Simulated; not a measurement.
## Correcting a cheap level on B-containing molecules

The atomisation energy (no zero-point term) in kJ/mol of 6 B-containing molecules: x at B3LYP-D4/def2-TZVPP, y at CCSD(T)/CBS estimate. Shapes, held fixed at every level: PBE0-D4/def2-TZVP. Flexible molecules stand in one conformer, not always the lowest. Programs: an electronic-structure code.

| molecule | x (kJ/mol) | y (kJ/mol) |
| --- | --- | --- |
| CH8BN (SMILES [BH3-][NH2+]C) | 3796 | 3767 |
| BH(CH3)2(SH2) | 4546 | 4529 |
| C4H4BN (SMILES b1ccccn1) | 4704 | ? |
| C2H10BN (SMILES [BH3-][NH+](C)C) | 5013 | 4984 |
| C2H8B2F2 (SMILES C[BH-]1[F+][BH-](C)[F+]1) | 5453 | 5437 |
| C3H11BO (SMILES C[OH+][BH-](C)C) | 5950 | 5937 |

Question: Fit y = c + s·x to the known rows and predict y for C4H4BN.

Answer: 
1. Means of the 5 rows: x = 4951.60, y = 4930.8.
2. Σ(Δx)² = 2751897, Σ(Δx·Δy) = 2769523, so the slope is 2769523/2751897 = 1.0064.
3. Intercept: 4930.8 − (1.0064) × 4951.60 = -52.5. The largest residual of the fit is 8.6.
4. C4H4BN: -52.5 + 1.0064 × 4704 = 4682 kJ/mol.

CCSD(T)/CBS estimate gives 4644 kJ/mol, so the prediction is off by +38 kJ/mol, more than the largest residual. Uncorrected, B3LYP-D4/def2-TZVPP misses C4H4BN by +60 kJ/mol, and the other rows by 21 on average. The line removes about 35 % of this miss. Left out in turn, the other rows are missed by 5 kJ/mol on average, so the withheld one doesn't follow the line. The CBS estimate extrapolates MP2 from def2-TZVPP and def2-QZVPP and adds CCSD(T) − MP2 in the triple-zeta set, cores frozen.

Timing: 18 timed runs behind this (inputs of 10 to 16 atoms) took 2.6 s to 10 min of wall time each (median 21 s), on 2 to 4 threads of various AMD EPYC and Arm Neoverse processors (where recorded), plus one NVIDIA H100 GPU for 3 of the runs. Some hosts and some GPUs were shared with other jobs. The program was a development build.
